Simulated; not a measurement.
Ligand exchange: C3H4O2S + B(CH3)(OH)2 → C2H2O3S + B(CH3)2(OH)

Species: C3H4O2S `C#CS(C)(=O)=O`, singlet; B(CH3)(OH)2 (methylboronic acid), singlet; C2H2O3S `C#CS(=O)(=O)O`, singlet; B(CH3)2(OH), singlet. The partners trade CH3 for OH: S–CH3 and B–OH bonds give way to S–OH and B–CH3.

Shapes, held fixed at every level: PBE0-D4/def2-TZVP. Flexible molecules stand in one conformer, not always the lowest. Programs: an electronic-structure code. The zero-point and thermal change to 298 K, harmonic and unscaled (PBE0-D4/def2-TZVP), is -2.5 kJ/mol.

```tsv
level	kind	ΔH(298 K) (kJ/mol)	less CCSD(T)/CBS estimate
HF/def2-TZVPP	Hartree–Fock	+118.3	+6.5
SPW92/def2-TZVPP	LDA	+100.0	-11.8
PBE0-D4/def2-TZVPP	global hybrid	+105.3	-6.5
MP2/def2-SVP	perturbation theory	+133.4	+21.6
CCSD/def2-SVP	coupled cluster or CI	+134.6	+22.8
CCSD/def2-TZVPP	coupled cluster or CI	+111.4	-0.4
CCSD(T)/CBS estimate	coupled cluster or CI	+111.8	0.0
```

The highest level, CCSD(T)/CBS estimate, gives ΔH(298 K) = +111.8 kJ/mol; the levels span +100.0 to +134.6. The column of differences is taken from that level and isn't an error. No measured value is set beside it here. The CBS estimate extrapolates MP2 from def2-TZVPP and def2-QZVPP and adds CCSD(T) − MP2 in the triple-zeta set, cores frozen.

Timing: 20 of the runs behind this (inputs of 8 to 11 atoms) took 1.1 s to 3.3 min of wall time each (median 4.3 s), on 2 to 4 threads of Arm Neoverse V1 or Arm Neoverse V2 (where recorded), plus one NVIDIA H100 GPU for one of the runs. Some hosts and some GPUs were shared with other jobs. The program was a development build.
